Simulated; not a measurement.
Neutral mendelevium inside a hard spherical wall (all orbitals vanish at R), configuration held at [Rn] 5f13 7s2 and not refilled when levels cross. Calculated with a radial shooting solver on a logarithmic mesh with Libxc functionals: scalar-relativistic Kohn-Sham, PBE, spin-polarised, spherical densities, finite nucleus; open shells are filled with parallel spins first (spin-orbit coupling, left out, can overturn this in heavy ions); Fermi nuclear charge, rms radius 5.89 fm (estimated from 0.836 A^(1/3) + 0.57 fm). Eigenvalues in eV for spin up, with the zero of energy where the potential of the charges vanishes at infinity; a dash marks a level that is unbound or too diffuse for the functional's potential to be trusted. A positive occupied level is held by the wall or, in an anion where self-interaction has pushed it up, behind a barrier. The pressure on the wall is -dE/dV.

| R (bohr) | E (hartree) | kinetic (hartree) | e(6s) | e(6p) | e(5f) | e(7s) | e(7p, empty) | e(6d, empty) | pressure (GPa) |
|---|---|---|---|---|---|---|---|---|---|
| free | -35608.4165 | 43749.957 | -61.952 | -25.462 | -5.708 | -4.094 | - | -0.408 | 0 |
| 20 | -35608.4165 | 43749.957 | -61.952 | -25.462 | -5.708 | -4.094 | -0.819 | -0.407 | < 0.0001 |
| 15 | -35608.4165 | 43749.957 | -61.950 | -25.460 | -5.707 | -4.093 | -0.793 | -0.396 | < 0.0001 |
| 12 | -35608.4163 | 43749.960 | -61.932 | -25.442 | -5.688 | -4.079 | -0.681 | -0.348 | 0.00335 |
| 7 | -35608.3859 | 43750.171 | -60.990 | -24.517 | -4.760 | -3.132 | 1.682 | 0.837 | 1.43 |
| 6 | -35608.3344 | 43750.444 | -60.130 | -23.690 | -3.910 | -1.989 | 3.986 | 1.921 | 5.33 |
| 2.5 | -35600.5119 | 43783.637 | -31.807 | 6.179 | 27.554 | 77.504 | 116.37 | 47.239 | 5830 |
| 1.5 | -35522.4855 | 44061.508 | 108.83 | 187.90 | 151.26 | 503.95 | 612.41 | 286.34 | 264000 |

Run times: 8 timed runs behind this needed 0.24 to 0.3 s of wall time each (median 0.29 s), on one thread (processor not recorded).
